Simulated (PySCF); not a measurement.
This singlet lies 0.14 eV below the relaxed triplet at the level frozen-core SC-NEVPT2@CASSCF(2e,2o)/cc-pVTZ.

The numbers are results of PBE-D3(BJ)/def2-TZVP // PBE0-D3(BJ)/def2-TZVP in PySCF 2.14.0, not measurements.

```python
import json, numpy as np
from pyscf import gto, dft
from fastk import lowrank_exchange
atoms = """
O      1.703273    -1.036021    -0.233380
C      1.763014     0.278196    -0.184608
C      0.486204     0.207823     0.010215
Si    -1.288129    -0.063482     0.263810
H      2.614333     0.940067    -0.287142
H     -1.869056     1.294845     0.411422
H     -1.525858    -0.864124     1.490118
H     -1.883781    -0.757304    -0.904651
"""
def scf(charge, spin, dm0=None):
    mol = gto.M(atom=atoms, basis='def2-tzvp', ecp={}, charge=charge, spin=spin, verbose=4, max_memory=1890)
    mf = dft.KS(mol, xc='pbe').density_fit(auxbasis="def2-universal-jkfit")
    mf.disp = 'd3bj'
    mf.grids.level = 3
    mf.conv_tol = 1e-8
    mf.max_cycle = 60
    mf.kernel(dm0)
    if not mf.converged:
        mf = mf.newton().run(mf.mo_coeff, mf.mo_occ).undo_soscf()
    return mf
mf = scf(0, 0)
lowrank_exchange(mf)  # same exchange matrices as the stock routine, built faster for response steps
e, occ = np.ravel(mf.mo_energy), np.ravel(mf.mo_occ)
ev = 27.211386245988
occupied, empty = np.sort(e[occ > 0]) * ev, np.sort(e[occ == 0]) * ev
print("highest occupied levels (eV):", np.round(occupied[-6:], 3))
print("lowest empty levels (eV):", np.round(empty[:6], 3))
res = dict(converged=bool(mf.converged), energy=mf.e_tot, dispersion=float(mf.get_dispersion()) if mf.do_disp() else 0.0, nlc=bool(mf.do_nlc()), nao=mf.mol.nao, cycles=mf.cycles,
           occupied=occupied[-8:].tolist(), empty=empty[:8].tolist(), dipole=mf.dip_moment().tolist(), s2=float(mf.spin_square()[0]),
           mulliken=mf.mulliken_pop(verbose=3)[1].tolist(), meta_lowdin=mf.mulliken_meta(verbose=3)[1].tolist())
mf.grids = dft.gen_grid.Grids(mf.mol).set(level=1).build()  # coarser grid for the response steps
res["stable_to_uks"] = bool(mf.stability(internal=False, external=True, return_status=True)[3])
json.dump(res, open("result.json", "w"))
```

Output (fastk is a local helper that only speeds up exchange builds; the second block of atomic charges is the meta-Löwdin one):

```
nuclear repulsion = 139.310122396907
number of shells = 62
number of NR pGTOs = 233
number of NR cGTOs = 154
basis = def2-tzvp
ecp = {}

******** <class 'pyscf.df.df_jk.DFRKS'> ********
method = DFRKS
initial guess = minao
damping factor = 0
level_shift factor = 0
DIIS = <class 'pyscf.scf.diis.CDIIS'>
diis_start_cycle = 1
diis_space = 8
diis_damp = 0
SCF conv_tol = 1e-08
SCF conv_tol_grad = None
SCF max_cycles = 60
direct_scf = False
XC library pyscf.dft.libxc version 7.1.2
    S. Lehtola, C. Steigemann, M. J. T. Oliveira, and M. A. L. Marques,  SoftwareX 7, 1–5 (2018)
XC functionals = pbe
    J. P. Perdew, K. Burke, and M. Ernzerhof,  Phys. Rev. Lett. 77, 3865 (1996)
    J. P. Perdew, K. Burke, and M. Ernzerhof,  Phys. Rev. Lett. 78, 1396 (1997)
    J. P. Perdew, K. Burke, and M. Ernzerhof,  Phys. Rev. Lett. 77, 3865 (1996)
    J. P. Perdew, K. Burke, and M. Ernzerhof,  Phys. Rev. Lett. 78, 1396 (1997)
radial grids:
    Treutler-Ahlrichs [JCP 102, 346 (1995); DOI:10.1063/1.469408] (M4) radial grids

becke partition: Becke, JCP 88, 2547 (1988); DOI:10.1063/1.454033
grids dens level: 3
symmetrized grids: False
small_rho_cutoff = 0
Initial guess from minao.
tot grids = 100736
Calc dispersion correction with DFTD3.
Parameters: xc=pbe, version=d3bj, atm=False
init E= -443.262743268253
  HOMO = -0.261899109483053  LUMO = -0.154648668251028  gap/eV = 2.91843
cycle= 1 E= -442.832785790167  delta_E= 0.43  |g|= 0.724  |ddm|= 2.35
  HOMO = -0.0933925161807991  LUMO = -0.0165412918121009  gap/eV = 2.09123
cycle= 2 E= -440.714872019753  delta_E= 2.12  |g|= 2.77  |ddm|= 2.39
  HOMO = -0.164125164494962  LUMO = -0.0656841557601915  gap/eV = 2.67872
cycle= 3 E= -442.887642627684  delta_E= -2.17  |g|= 0.427  |ddm|= 2.22
  HOMO = -0.206175593573711  LUMO = -0.118079104188098  gap/eV = 2.39723
cycle= 4 E= -442.910149170876  delta_E= -0.0225  |g|= 0.334  |ddm|= 0.522
  HOMO = -0.188888202311297  LUMO = -0.0970861713977995  gap/eV = 2.49806
cycle= 5 E= -442.936551256596  delta_E= -0.0264  |g|= 0.101  |ddm|= 0.256
  HOMO = -0.181593669927501  LUMO = -0.0920572829664951  gap/eV = 2.43641
cycle= 6 E= -442.938465577487  delta_E= -0.00191  |g|= 0.0431  |ddm|= 0.0896
  HOMO = -0.184456572660572  LUMO = -0.0940999770220903  gap/eV = 2.45873
cycle= 7 E= -442.939004320626  delta_E= -0.000539  |g|= 0.00911  |ddm|= 0.0341
  HOMO = -0.184416082064125  LUMO = -0.0940054567254109  gap/eV = 2.46020
cycle= 8 E= -442.939018256347  delta_E= -1.39e-05  |g|= 0.00419  |ddm|= 0.00499
  HOMO = -0.184455382197648  LUMO = -0.0939955572932175  gap/eV = 2.46154
cycle= 9 E= -442.939022259421  delta_E= -4e-06  |g|= 0.00129  |ddm|= 0.00223
  HOMO = -0.184498828829206  LUMO = -0.0940192210714313  gap/eV = 2.46208
cycle= 10 E= -442.939022644169  delta_E= -3.85e-07  |g|= 0.000158  |ddm|= 0.000914
  HOMO = -0.184499570215948  LUMO = -0.09401932658649  gap/eV = 2.46209
cycle= 11 E= -442.939022652794  delta_E= -8.63e-09  |g|= 3.18e-05  |ddm|= 0.000209
  HOMO = -0.184498500237709  LUMO = -0.0940160430645798  gap/eV = 2.46215
Extra cycle  E= -442.939022651297  delta_E= 1.5e-09  |g|= 8.27e-05  |ddm|= 8.59e-05
converged SCF energy = -442.939022651297
highest occupied levels (eV): [-10.16   -9.749  -9.048  -8.679  -7.78   -5.02 ]
lowest empty levels (eV): [-2.558 -1.638 -0.157  0.753  0.905  1.077]
Calc dispersion correction with DFTD3.
Parameters: xc=pbe, version=d3bj, atm=False
Dipole moment(X, Y, Z, Debye): -0.10048,  1.79817,  0.08900
 ** Mulliken atomic charges  **
charge of    0O =     -0.28283
charge of    1C =      0.11208
charge of    2C =     -0.10468
charge of    3Si =      0.16098
charge of    4H =      0.14340
charge of    5H =     -0.01153
charge of    6H =     -0.00871
charge of    7H =     -0.00871
 ** Mulliken atomic charges  **
charge of    0O =     -0.35168
charge of    1C =      0.13892
charge of    2C =     -0.18043
charge of    3Si =      0.45932
charge of    4H =      0.14332
charge of    5H =     -0.06258
charge of    6H =     -0.07345
charge of    7H =     -0.07344
tot grids = 31840
rhf_real2complex: lowest eigs of H = [0.48999589 0.49169279 0.49305364]
<class 'pyscf.df.df_jk.DFRKS'> wavefunction is stable in the real -> complex stability analysis
rhf_external: lowest eigs of H = [0.05080802 0.07504055 0.12063794]
<class 'pyscf.df.df_jk.DFRKS'> wavefunction is stable in the RHF/RKS -> UHF/UKS stability analysis
```

Cost: very roughly 40 core-seconds.
